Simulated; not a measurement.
The numbers below are computed, except where a source is named.
Correlation energies from several functionals, in hartree. Species: K4+ [Ne] 3s2 3p3; Mc [Rn] 5f14 6d10 7s2 7p3; Be+ [He] 2s1; P4+ [Ne] 3s1. Code: a radial shooting solver on a logarithmic mesh with Libxc functionals. Model: non-relativistic Kohn-Sham, exchange-only B88, spin-polarised, spherical densities, point nucleus. Every spin shell is full or empty, so the densities are truly spherical. Functionals are evaluated on that one density, not self-consistently.

functional       K4+       Mc        Be+       P4+
PW92         -1.2615  -12.515   -0.17269  -0.93624
PZ           -1.2546  -12.532   -0.17190  -0.93338
Wigner      -0.71594  -6.1762   -0.10846  -0.55031
Chachiyo     -1.2369  -12.392   -0.16928  -0.92079
PBE         -0.57263  -7.6150  -0.053735  -0.40674
PBEsol      -0.67447  -8.4574  -0.068571  -0.48248
LYP         -0.63285  -6.3885  -0.061515  -0.46516
P86         -0.65884  -8.5129  -0.054621  -0.46361
OP (B88)    -0.60531  -6.3036  -0.068467  -0.45194
revTPSS     -0.59206  -7.6597  -0.054850  -0.41738
r2SCAN      -0.57975  -7.6688  -0.050313  -0.40916
Tao-Mo      -0.52704  -7.4816  -0.036968  -0.36909

Cost: 4 timed runs behind this took 0.12 to 0.54 s of wall time each, on one thread (processor not recorded).
